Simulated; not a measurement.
Rn83+, configuration [He] 2s1. Calculated with a radial shooting solver on a logarithmic mesh with Libxc functionals: Dirac Kohn-Sham, PBE, spin-unpolarised, spherical densities, point nucleus.

Normalised radial functions P(r) = r R(r) (large component), r in bohr:

| r | 1s1/2 | 2s1/2 | 2p3/2 |
|---|---|---|---|
| 0.0007009 | 1.8966 | 0.7852 | 0.0097 |
| 0.0009274 | 2.3129 | 0.9541 | 0.0164 |
| 0.001227 | 2.8030 | 1.1502 | 0.0276 |
| 0.001624 | 3.3687 | 1.3723 | 0.0461 |
| 0.002148 | 4.0045 | 1.6143 | 0.0768 |
| 0.002842 | 4.6917 | 1.8622 | 0.1269 |
| 0.003761 | 5.3922 | 2.0905 | 0.2076 |
| 0.004976 | 6.0420 | 2.2568 | 0.3355 |
| 0.006584 | 6.5466 | 2.2985 | 0.5332 |
| 0.008711 | 6.7855 | 2.1320 | 0.8289 |
| 0.01153 | 6.6323 | 1.6628 | 1.2519 |
| 0.01525 | 5.9988 | 0.8143 | 1.8196 |
| 0.02018 | 4.8971 | -0.4184 | 2.5143 |
| 0.0267 | 3.4908 | -1.8958 | 3.2494 |
| 0.03533 | 2.0799 | -3.2833 | 3.8443 |
| 0.04674 | 0.9777 | -4.1062 | 4.0465 |
| 0.06185 | 0.3358 | -3.9830 | 3.6491 |
| 0.08118 | 0.0800 | -2.9954 | 2.7147 |
| 0.1074 | 0.0107 | -1.6348 | 1.5358 |
| 0.1421 | 0.0007 | -0.5991 | 0.6090 |
| 0.188 | 0.0000 | -0.1313 | 0.1508 |

1s1/2: eigenvalue -110199 eV, 0 radial nodes, <r> = 0.0150 bohr, 90 % of the charge inside 0.0275 bohr. 2s1/2: eigenvalue -27794 eV, 1 radial node at r = 0.0185 bohr, <r> = 0.0599 bohr, 90 % of the charge inside 0.0939 bohr. 2p3/2 (empty): eigenvalue -24461 eV, 0 radial nodes, <r> = 0.0571 bohr, 90 % of the charge inside 0.0920 bohr.

The calculation behind this took 0.02 s on one thread of Arm Neoverse V2. The host was shared with other jobs, which can slow a run.
